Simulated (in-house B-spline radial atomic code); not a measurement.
Whole-atom quantities along the 78-electron series, configuration [Xe] 4f14 5d10. Breit and QED terms are first order and not part of the total energy; the density at the nucleus is averaged over the nuclear charge. Computed with a B-spline radial code for spherical atoms: Dirac-Hartree-Fock, average of the configuration, finite nuclei.

For ions that NIST doesn't list, the configuration is carried over from the isoelectronic series.

```json
{"ion": "Lr25+", "Z": "103", "E/Z² (Eh)": "-3.5332", "Σ<r²> (bohr²)": "10.917", "n(0)/Z³ (bohr⁻³)": "12.258", "Lamb diamagnetic shielding (ppm)": "16914.2", "repulsion over attraction": "0.11488", "Breit energy (eV)": "1511.87", "vacuum polarisation (eV)": "-437.15", "Dirac less non-relativistic energy (Eh)": "-4149.01"}
{"ion": "Rf26+", "Z": "104", "E/Z² (Eh)": "?", "Σ<r²> (bohr²)": "?", "n(0)/Z³ (bohr⁻³)": "?", "Lamb diamagnetic shielding (ppm)": "?", "repulsion over attraction": "?", "Breit energy (eV)": "?", "vacuum polarisation (eV)": "?", "Dirac less non-relativistic energy (Eh)": "?"}
{"ion": "Db27+", "Z": "105", "E/Z² (Eh)": "-3.5759", "Σ<r²> (bohr²)": "10.133", "n(0)/Z³ (bohr⁻³)": "13.721", "Lamb diamagnetic shielding (ppm)": "17559.8", "repulsion over attraction": "0.11206", "Breit energy (eV)": "1626.92", "vacuum polarisation (eV)": "-497.56", "Dirac less non-relativistic energy (Eh)": "-4572.51"}
{"ion": "Sg28+", "Z": "106", "E/Z² (Eh)": "-3.5976", "Σ<r²> (bohr²)": "9.7727", "n(0)/Z³ (bohr⁻³)": "14.531", "Lamb diamagnetic shielding (ppm)": "17894.5", "repulsion over attraction": "0.11064", "Breit energy (eV)": "1687.3", "vacuum polarisation (eV)": "-531.04", "Dirac less non-relativistic energy (Eh)": "-4798.78"}
{"ion": "Bh29+", "Z": "107", "E/Z² (Eh)": "?", "Σ<r²> (bohr²)": "?", "n(0)/Z³ (bohr⁻³)": "?", "Lamb diamagnetic shielding (ppm)": "?", "repulsion over attraction": "?", "Breit energy (eV)": "?", "vacuum polarisation (eV)": "?", "Dirac less non-relativistic energy (Eh)": "?"}
{"ion": "Hs30+", "Z": "108", "E/Z² (Eh)": "-3.6416", "Σ<r²> (bohr²)": "9.1081", "n(0)/Z³ (bohr⁻³)": "16.363", "Lamb diamagnetic shielding (ppm)": "18590.3", "repulsion over attraction": "0.10781", "Breit energy (eV)": "1814.2", "vacuum polarisation (eV)": "-605.67", "Dirac less non-relativistic energy (Eh)": "-5282.94"}
{"ion": "Mt31+", "Z": "109", "E/Z² (Eh)": "-3.664", "Σ<r²> (bohr²)": "8.8011", "n(0)/Z³ (bohr⁻³)": "17.251", "Lamb diamagnetic shielding (ppm)": "18950.4", "repulsion over attraction": "0.1064", "Breit energy (eV)": "1880.71", "vacuum polarisation (eV)": "-646.41", "Dirac less non-relativistic energy (Eh)": "-5540.52"}
{"ion": "Ds32+", "Z": "110", "E/Z² (Eh)": "-3.6866", "Σ<r²> (bohr²)": "8.5092", "n(0)/Z³ (bohr⁻³)": "18.25", "Lamb diamagnetic shielding (ppm)": "19321", "repulsion over attraction": "0.10498", "Breit energy (eV)": "1949.54", "vacuum polarisation (eV)": "-690.4", "Dirac less non-relativistic energy (Eh)": "-5810.25"}
{"ion": "Rg33+", "Z": "111", "E/Z² (Eh)": "-3.7097", "Σ<r²> (bohr²)": "8.2315", "n(0)/Z³ (bohr⁻³)": "19.411", "Lamb diamagnetic shielding (ppm)": "19703.7", "repulsion over attraction": "0.10355", "Breit energy (eV)": "2020.84", "vacuum polarisation (eV)": "-738.21", "Dirac less non-relativistic energy (Eh)": "-6093.16"}
{"ion": "Cn34+", "Z": "112", "E/Z² (Eh)": "-3.733", "Σ<r²> (bohr²)": "7.9671", "n(0)/Z³ (bohr⁻³)": "20.601", "Lamb diamagnetic shielding (ppm)": "20096.8", "repulsion over attraction": "0.10213", "Breit energy (eV)": "2094.55", "vacuum polarisation (eV)": "-789.26", "Dirac less non-relativistic energy (Eh)": "-6388.53"}
{"ion": "Fl36+", "Z": "114", "E/Z² (Eh)": "-3.7807", "Σ<r²> (bohr²)": "7.4743", "n(0)/Z³ (bohr⁻³)": "23.274", "Lamb diamagnetic shielding (ppm)": "20920.1", "repulsion over attraction": "0.09926", "Breit energy (eV)": "2249.88", "vacuum polarisation (eV)": "-903.44", "Dirac less non-relativistic energy (Eh)": "-7020.99"}
{"ion": "Mc37+", "Z": "115", "E/Z² (Eh)": "-3.8052", "Σ<r²> (bohr²)": "7.2445", "n(0)/Z³ (bohr⁻³)": "24.827", "Lamb diamagnetic shielding (ppm)": "21352.8", "repulsion over attraction": "0.097815", "Breit energy (eV)": "2331.83", "vacuum polarisation (eV)": "-967.67", "Dirac less non-relativistic energy (Eh)": "-7360.05"}
{"ion": "Lv38+", "Z": "116", "E/Z² (Eh)": "?", "Σ<r²> (bohr²)": "?", "n(0)/Z³ (bohr⁻³)": "?", "Lamb diamagnetic shielding (ppm)": "?", "repulsion over attraction": "?", "Breit energy (eV)": "?", "vacuum polarisation (eV)": "?", "Dirac less non-relativistic energy (Eh)": "?"}
{"ion": "Ts39+", "Z": "117", "E/Z² (Eh)": "-3.8554", "Σ<r²> (bohr²)": "6.8147", "n(0)/Z³ (bohr⁻³)": "28.195", "Lamb diamagnetic shielding (ppm)": "22261.2", "repulsion over attraction": "0.094917", "Breit energy (eV)": "2504.75", "vacuum polarisation (eV)": "-1110.88", "Dirac less non-relativistic energy (Eh)": "-8085.56"}
{"ion": "Og40+", "Z": "118", "E/Z² (Eh)": "-3.8812", "Σ<r²> (bohr²)": "6.6136", "n(0)/Z³ (bohr⁻³)": "30.112", "Lamb diamagnetic shielding (ppm)": "22740.2", "repulsion over attraction": "0.093457", "Breit energy (eV)": "2596.16", "vacuum polarisation (eV)": "-1191.39", "Dirac less non-relativistic energy (Eh)": "-8474.55"}
```

Question: Fill in the row of Rf26+.

Answer: E/Z² (Eh): -3.5544; Σ<r²> (bohr²): 10.514; n(0)/Z³ (bohr⁻³): 12.964; Lamb diamagnetic shielding (ppm): 17233.2; repulsion over attraction: 0.11347; Breit energy (eV): 1568.47; vacuum polarisation (eV): -466.31; Dirac less non-relativistic energy (Eh): -4356.07.

Question: Fill in the row of Bh29+.

Answer: E/Z² (Eh): -3.6195; Σ<r²> (bohr²): 9.4316; n(0)/Z³ (bohr⁻³): 15.4; Lamb diamagnetic shielding (ppm): 18237.7; repulsion over attraction: 0.10923; Breit energy (eV): 1749.69; vacuum polarisation (eV): -566.96; Dirac less non-relativistic energy (Eh): -5035.33.

Question: Fill in the row of Lv38+.

Answer: E/Z² (Eh): -3.83; Σ<r²> (bohr²): 7.0249; n(0)/Z³ (bohr⁻³): 26.42; Lamb diamagnetic shielding (ppm): 21798.8; repulsion over attraction: 0.096371; Breit energy (eV): 2416.68; vacuum polarisation (eV): -1036.35; Dirac less non-relativistic energy (Eh): -7714.19.

Question: With what power of Z does the column «vacuum polarisation (eV)» change over this range?

Answer: A fit of the logarithm of its size against log Z from Z = 103 to 118 has slope 7.37.

Time and hardware: 30 timed runs behind this needed 0.06 to 1.8 s of wall time each (median 0.49 s), on one thread (processor not recorded).
